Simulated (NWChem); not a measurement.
|  | SMILES | formula | geometry optimised at |
|---|---|---|---|
| A | [OH][Pb][F] | PbHOF, singlet | PBE0/def2-SVP |
| B | [AlH2][PH2] | AlPH4 | PBE0/def2-SVP |
| C | [N]([AlH2])(C)C | C2H8AlN | PBE-D3(BJ)/def2-SVP |
| D | [F][Sn]([SiH3])([F])[F] | SnSiH3F3 | PBE0/def2-SVP |

**Question.** Rank by vertical ionisation energy (ΔSCF), lowest first, as NWChem gives it at PBE0/def2-SVP; def2 core potentials past Kr. Flexible species stand in one conformer each, which need not be the lowest.

**Answer.** C (8.33 eV), B (9.40 eV), A (10.24 eV), D (12.95 eV)
